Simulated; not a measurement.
`[BH2][AlH][CH2][SiH3]` + `OBF` → `FBOC[SiH3]` + `[BH2][AlH2]`  (substitution at a C–Al bond)

Isolated molecules relaxed with PBE0-D4/def2-TZVP; ΔE leaves out vibrations. CCSD(T)/CBS is the MP2 limit (def2-TZVPP, def2-QZVPP) plus CCSD(T) − MP2 in def2-TZVPP, frozen cores. This one scheme is used for every species. DFT in def2-TZVPP. Each species was taken in one conformer, which may not be the lowest.

```tsv
level	ΔE (kJ/mol)
r2SCAN-D4	126.1
ωB97M-V	123.3
B2PLYP	121.0
PBE	121.4
PBE0	125.1
HF/def2-TZVPP	109.7
SCS-MP2/def2-TZVPP	124.7
MP2/def2-QZVPP	135.9
```

What does CCSD(T)/CBS give? (Estimate.)

The program gave: +127.0 kJ/mol. The listed levels differ from it by -0.9, -3.7, -6.0, -5.6, -1.9, -17.3, -2.3, 8.9 kJ/mol.

Largest T1 diagnostic among the species: 0.013.

In def2-TZVPP, CCSD(T) changes the Hartree–Fock value by +14.9 kJ/mol (the triples alone add +1.5 kJ/mol) and MP2 changes it by +24.9 kJ/mol. From PBE to PBE0 (25 % exact exchange), in def2-TZVPP and without D4, ΔE moves by +3.7 kJ/mol.

CCSD(T)/CBS has its own doubt, a few kJ/mol and more with outer-core shells, so smaller differences from it don't rank the levels.

Wall-clock times of runs on species here (5 to 12 atoms): PBE0-D4/def2-TZVPP single point (4 runs), 0.65 to 4.3 s each on 2 to 4 threads; CCSD(T)/def2-QZVPP single point (2 runs), 80 s to 3.7 min each on 2 threads. They ran on various Arm Neoverse and Intel Xeon processors (where recorded). Some hosts were shared, so the times are rough. The program was a development build.
